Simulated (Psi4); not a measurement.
FK (SMILES [F][K]), singlet, at a GFN2-xTB geometry (such geometries of metal compounds can be far from the true shape), atoms displaced at random by about 0.1 Å a coordinate.

Psi4 was given this input:
```
memory 2 GB

molecule {
0 1
K    -0.09484121   -0.00821739   -0.41903348
F     0.04614522    0.07236052    1.39357249
}

set {
  basis sto-3g
}

optimize('scf')
print_variables()
```

**Question.** What does this run give for the dipole moment, total energy at the end of the optimisation, number of basis functions, nuclear repulsion energy?

**Answer.** 
The dipole moment is 6.47 D, the total energy at the end of the optimisation comes out as -691.0347 Eh and the number of basis functions is 18. The nuclear repulsion energy is 39.5793 Eh.
